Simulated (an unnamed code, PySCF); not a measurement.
Molecule: dichloro(dimethyl)silane, C2H6Cl2Si, charge 0, multiplicity 1. 
Geometry from a B3LYP-D3(BJ)/def2-TZVP (unnamed code) optimisation:
```
Si
C 1 1.8548
H 2 1.0902 1 110.71
H 2 1.0918 3 108.46 1 121.08
H 2 1.0918 3 108.46 4 117.84
C 1 1.8548 2 114.27 3 -180.00
H 6 1.0902 1 110.71 2 180.00
H 6 1.0918 7 108.46 1 -121.08
H 6 1.0918 7 108.46 8 -117.84
Cl 1 2.0697 2 108.65 3 58.51
Cl 1 2.0697 2 108.65 3 -58.51
```
Charge 0, spin multiplicity 1.

PBE beside other levels, property by property. Valence correlation only, unless marked. Open shells are spin-unrestricted. Spin-orbit coupling is left out. No relativistic terms. CBS(X,Y): correlation extrapolated as X^-3; Hartree-Fock from the larger set. The bracket is a focal-point correction in the basis named. Rows marked 298 K are enthalpies with B3LYP-D3(BJ) harmonic zero-point and thermal terms. Atomisation energies are electronic, to ground-state atoms; the column to compare with has the core term from cc-pwCVTZ added, other frozen-core levels have none. Frequencies are from the unnamed code or PySCF. The coupled-cluster column (unnamed code) is a level with limits of its own: RI-MP2/CBS(cc-pV(T+d)Z,cc-pV(Q+d)Z)+[CCSD(T)-MP2]/cc-pV(T+d)Z.

| property | PBE/def2-TZVPD (unnamed code) | B3LYP-D3(BJ)/def2-TZVPD (unnamed code + dftd3) | B2PLYP-D3(BJ)/def2-TZVPD (unnamed code + dftd3) | CCSD(T)/cc-pV(T+d)Z (unnamed code) | coupled cluster |
|---|---|---|---|---|---|
| atomisation energy (kcal/mol) | 973.1 | 966.5 | 960.2 | 945.8 | 975.2 |
| Cl-Si bond dissociation enthalpy, 298 K, to C[Si](C)Cl + Cl atom (kcal/mol) | 111.2 | 110.7 | 113.0 | 112.0 | 117.0 |
| C-Si bond dissociation enthalpy, 298 K, to [CH3] (CH3) + C[Si](Cl)Cl (kcal/mol) | 87.0 | 88.2 | 90.5 | 91.9 | 94.6 |
| C-H bond dissociation enthalpy, 298 K, to [CH2][Si](C)(Cl)Cl + H atom (kcal/mol) | 98.8 | 100.4 | 100.2 | 101.2 | 102.9 |

As the rows show:
- atomisation energy: PBE lies 2.1 kcal/mol below coupled cluster.
- Cl-Si bond dissociation enthalpy, 298 K, to C[Si](C)Cl + Cl atom: PBE lies 5.8 kcal/mol below coupled cluster.
- C-Si bond dissociation enthalpy, 298 K, to [CH3] (CH3) + C[Si](Cl)Cl: PBE lies 7.6 kcal/mol below coupled cluster.
- C-H bond dissociation enthalpy, 298 K, to [CH2][Si](C)(Cl)Cl + H atom: PBE lies 4.1 kcal/mol below coupled cluster.
